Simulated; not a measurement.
Problem. These are the eigenvalues of the occupied orbitals of an atom or ion with whole-number occupations (hartree). Calculated with a radial shooting solver on a logarithmic mesh with Libxc functionals: scalar-relativistic Kohn-Sham, PBE, spin-polarised, spherical densities, finite nucleus; Fermi nuclear charge, rms radius of each element as measured or else 0.836 A^(1/3) + 0.57 fm.

| orbital | eigenvalue |
|---|---|
| 1s up | -5195.324 |
| 1s down | -5195.309 |
| 2s up | -1166.121 |
| 2s down | -1164.894 |
| 2p up | -986.3195 |
| 2p down | -985.2304 |
| 3s up | -438.7829 |
| 3s down | -437.1669 |
| 3p up | -388.1883 |
| 3p down | -386.6338 |
| 3d up | -353.0744 |
| 4d up | -190.3204 |

Which element is it, and in what charge state? The configuration may be excited. Open shells, if any, are filled with parallel spins first.

Solution. Z = 98, californium, charge +74: Cf74+ in [Ar] 3d5 4d1. The list shows which subshells hold electrons but not how many an open one holds; the 1s level, -5195.3 hartree, gives Z - s = 101.9 by -(Z - s)^2/2, which with screening and relativity narrows Z to a few neighbours, and the depths of the outer levels then fix element, charge and occupations together.

The run behind this took 0.17 s of wall time on one thread (processor not recorded).
